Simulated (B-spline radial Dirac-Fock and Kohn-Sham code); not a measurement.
# K-line shifts caused by a second vacancy in Db²⁹⁺

System: the Db²⁹⁺ ion, [Xe] 4f14 5d8 (predicted ground configuration).

Method: Dirac-Fock (average of configuration) total-energy differences with a finite nucleus, the Breit interaction including its frequency dependence, and self-energy and vacuum-polarisation corrections. Computed with a radial B-spline solver. Each two-hole energy is an average over J within one jj subconfiguration, not an observable level; in light atoms, where LS coupling holds, the j-resolved values are not observed lines, and for a K spectator the Kα1 hypersatellite is nearly forbidden. No correlation.

Lines without a spectator: Kα2 (K-L2) 129857.7 eV, Kα1 (K-L3) 137332.8 eV, Kβ3 (K-M2) 152738.8 eV, Kβ1 (K-M3) 154534.9 eV. Shifts in eV with one spectator hole (a dash: not computed, or left out as unreliable):

```
spectator hole      Kα2      Kα1      Kβ3      Kβ1
        K (1s)  +1809.7  +2128.3  +2405.0  +2482.9
    L2 (2p1/2)   +280.0   +436.8        –   +695.0
    L3 (2p3/2)   +118.2   +163.3   +355.8        –
    M2 (3p1/2)        –    +79.2   +122.2   +148.8
    M3 (3p3/2)   +21.82        –    +70.8    +78.2
```
